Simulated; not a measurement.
Program: an electronic-structure code. Geometries: PBE0-D4/def2-TZVP. ΔE: electronic, gas phase. CCSD(T)/CBS adds triple-zeta CCSD(T) − MP2 to the extrapolated MP2 energy (def2 sets, frozen cores). DFT in def2-TZVPP. Elements past krypton have def2 core potentials. For In outer-core shells are correlated without core-valence functions, which leaves a few kJ/mol of doubt a bond. Each species was taken in one conformer, which may not be the lowest.

`BN(C)[SiH3]` + `[CH3][In]([NH2])[OH]` → `[CH3][In]([NH2])[O][SiH3]` + `BNC`  (ligand exchange at the Si–N bond)

`BN(C)[SiH3]`:

Cartesian coordinates in Å:
```
B 0.532 1.415 0.641
N 0.133 0.172 0.148
C 0.707 -1.074 0.643
Si -1.083 0.006 -1.101
H 0.030 2.408 0.200
H 1.371 1.464 1.497
H 1.448 -0.858 1.412
H -0.065 -1.719 1.075
H 1.196 -1.631 -0.163
H -0.497 -0.705 -2.269
H -1.566 1.347 -1.495
H -2.206 -0.825 -0.587
```

`[CH3][In]([NH2])[OH]`:

```xyz
10

C    -0.082    1.865    0.430
In    0.025   -0.150   -0.247
N    -0.207   -1.887    0.760
O     0.231   -0.448   -2.211
H    -0.238    2.520   -0.426
H    -0.902    1.984    1.137
H     0.850    2.140    0.926
H     0.133   -2.739    0.340
H    -0.032   -1.911    1.754
H     0.222   -1.374   -2.462
```

`[CH3][In]([NH2])[O][SiH3]`:

Z-matrix (Å, degrees):
```
C
In 1 2.121
H 1 1.089 2 111.4
H 1 1.090 2 108.6 3 -120.9
H 1 1.090 2 109.0 3 120.9
N 2 2.006 1 137.1 3 -0.6
O 2 2.004 1 114.6 3 172.0
H 6 1.008 2 120.4 1 -28.7
H 6 1.010 2 116.9 1 -166.8
Si 7 1.617 2 136.8 1 179.1
H 10 1.492 7 111.6 2 110.5
H 10 1.491 7 111.0 2 -129.2
H 10 1.499 7 112.0 2 -9.5
```

`BNC`:

Cartesian coordinates in Å:
```
B -0.783 -0.337 1.121
N -0.226 0.455 0.133
C 0.692 0.036 -0.900
H -0.500 -1.501 1.160
H -1.532 0.165 1.908
H -0.463 1.434 0.097
H 0.890 -1.029 -0.787
H 0.278 0.205 -1.899
H 1.644 0.572 -0.833
```

Question: Is it downhill or uphill in electronic energy at CCSD(T)/CBS, and by how much? (Best estimate.)

Answer: The calculation gave: Downhill: ΔE = -76.6 kJ/mol.

Question: What do these levels give: LDA (SPW92), B97M-V, ωB97X-V, RPA@PBE/def2-TZVPP, CCSD/def2-TZVPP, CCSD(T)/def2-TZVPP? (Best estimate.)

Answer: The calculation gave: LDA (SPW92) -71.1, B97M-V -84.0, ωB97X-V -77.6, RPA@PBE/def2-TZVPP -76.2, CCSD/def2-TZVPP -79.7, CCSD(T)/def2-TZVPP -77.4 kJ/mol.

Largest T1 diagnostic among the species: 0.015.

In def2-TZVPP, CCSD(T) changes the Hartree–Fock value by +16.2 kJ/mol (the triples alone add +2.3 kJ/mol) and MP2 changes it by +17.6 kJ/mol. Leaving LDA and LC-ωPBE aside and taking each functional with its dispersion term where it has one, the values, not all of them listed here, spread over 19.0 kJ/mol, from BHLYP-D4 to revPBE-D4.

Wall times of runs on species here (9 to 13 atoms): revPBE-D4/def2-TZVPP single point (4 runs), 0.75 to 3.9 s each on 2 to 4 threads, plus one NVIDIA H100 GPU for one of the runs; PBE0-D4/def2-TZVPP single point (4 runs), 0.85 to 4.9 s each on 2 to 4 threads, plus one NVIDIA H100 GPU for one of the runs; B97M-V/def2-TZVPP single point (4 runs), 2.5 to 18 s each on 2 to 4 threads, plus one NVIDIA H100 GPU for one of the runs; PBE0-D4/def2-TZVP vibrational analysis (4 runs), 28 s to 3.8 min each on 2 to 4 threads, plus one NVIDIA H100 GPU for one of the runs. They ran on AMD EPYC 7R13 or Arm Neoverse V2 (where recorded). Some hosts and some GPUs were shared, and the program was a development build.
